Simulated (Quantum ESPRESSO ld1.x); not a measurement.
All-electron atom: Po18+ in [Kr] 4d10 4f14 5s2 5p4 (the NIST ground configuration). Method: Dirac Kohn-Sham, BLYP, spin-unpolarised, spherical densities, point nucleus; open shells are shared between the two j in proportion to 2j + 1; computed with ld1.x of Quantum ESPRESSO 7.5.

Normalised radial functions P(r) = r R(r) (large component), r in bohr:

```
   r/bohr * 4f7/2 (the largest magnitude, 1.59, reaches the edge; | marks zero)
  0.00133 *
 0.001984 *
 0.002959 *
 0.004415 *
 0.006533 *
 0.009747 *
  0.01454 *
  0.02169 *
  0.03236 *
  0.04828 | *
  0.07202 |    *
   0.1074 |             *
   0.1603 |                             *
   0.2391 |                                               *
   0.3539 |                                                      *
   0.5279 |                                         *
   0.7876 |                  *
    1.175 |   *
    1.753 *
    2.615 *
```

4f7/2: eigenvalue -552.15 eV, 0 radial nodes, <r> = 0.420 bohr, 90 % of the charge inside 0.656 bohr.

Run time: the run behind this took 1.6 s (wall time) on one thread (processor not recorded).
